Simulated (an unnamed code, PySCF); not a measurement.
Reaction R1 → P1, each structure at its B3LYP-D3(BJ)/def2-TZVP stationary point, reached from a drawn start; harmonic modes at that level show minima.
R1, F4H2OSi (SMILES F[Si](F)(F)F.O) (charge 0, multiplicity 1):
```xyz
8

Si    -0.53321     0.43872    -0.87796
F      0.42607     1.50402    -0.23343
F      0.24835    -0.69624    -1.62009
F     -1.37598     1.20432    -1.96803
F     -1.56708    -0.12714     0.16195
O      0.94443    -0.87791     1.13952
H      1.51678    -0.24194     1.58222
H      0.34063    -1.20382     1.81571
```
P1, F4H2OSi (SMILES F.O[Si](F)(F)F) (charge 0, multiplicity 1, Z-matrix in Å and degrees):
```
O
H 1 0.9623
Si 1 1.6231 2 120.54
F 3 1.5659 1 106.80 2 -179.98
F 3 1.5726 4 109.80 1 120.96
F 3 1.5726 4 109.80 1 -120.96
H 1 1.7864 2 109.61 3 -179.93
F 7 0.9352 1 172.18 2 0.09
```

P less R. No zero-point or thermal terms. One arrangement of each flexible species, with no search for the lowest. No counterpoise correction.

Correlated levels freeze the cores.

Codes used: unnamed code; PySCF for M06-2X and the D3/D4 terms. All values are computed, each at the level named.

```
level                      reaction energy (kJ/mol)
-------------------------  ------------------------
HF/aug-cc-pV(Q+d)Z                             31.2
BLYP-D3(BJ)/def2-TZVPPD                        23.3
B97M-V/def2-TZVPPD                             33.2
B3LYP-D3(BJ)/def2-TZVPPD                       24.4
B3LYP-D4/def2-TZVPPD                           25.3
M06-2X/def2-TZVPPD                             30.5
CAM-B3LYP-D4/def2-TZVPPD                       25.4
B2PLYP-D3(BJ)/def2-TZVPPD                      25.8
CCSD/aug-cc-pV(D+d)Z                              …
```

Question: Some entries are withheld; supply them.

Answer: 
- CCSD/aug-cc-pV(D+d)Z, reaction energy (kJ/mol): 30.0
